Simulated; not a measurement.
PBE against PBE0 for F3H5Si3 (SMILES F[SiH2][Si](F)(F)[SiH3]), multiplicity 1. Each level is taken at its own relaxed geometries (where no basis is named, def2-TZVP; DFT functionals carry a dispersion term only where D3 is named).

The structure compared is the lowest at PBE0 among those that both levels reach and that pass the checks made (modes over 15 cm⁻¹, clear bonding, no singlet with degenerate open orbitals and, where defined, T1 under 0.022 for singlets or 0.03 for open shells and <S²> within 0.1 of the pure value). Its geometry at PBE0:

```xyz
11

F     -1.9199    -1.7394    -0.6389
Si    -2.0142    -0.3232     0.1130
Si     0.0143     0.8357    -0.2460
F     -0.0181     2.1141     0.7182
F      0.0161     1.4031    -1.7419
Si     2.0188    -0.3410     0.1073
H     -2.2153    -0.5871     1.5609
H     -3.1801     0.4191    -0.4293
H      2.0885    -1.4794    -0.8449
H      3.1809     0.5624    -0.0973
H      2.0289    -0.8642     1.4990
```
Charge 0, spin multiplicity 1.

```csv
quantity,PBE,PBE0,PBE − PBE0
mean F–Si bond (Å),1.623,1.603,+0.020
mean Si–H bond (Å),1.495,1.486,+0.010
mean Si–Si bond (Å),2.368,2.357,+0.011
highest mode (cm⁻¹),2180,2240,-60
harmonic zero-point energy (kcal/mol),31.16,32.31,-1.15
```

The ab initio and DFT runs are restricted. Only some starts were tried; other isomers or loose complexes may lie lower. Modes are matched by rank, not by symmetry. 

PBE0 is itself an approximate functional, so these are differences between two approximations. Differences are taken before rounding.
Bonds are judged by distance (1.2 times the sum of covalent radii, 1.32 for bridging hydrogen, 1.5 where pieces are held stiffly; atoms across a flat four-ring of two O, N, S or halogen bridges, and doubly bridged s-block atoms, are not joined).
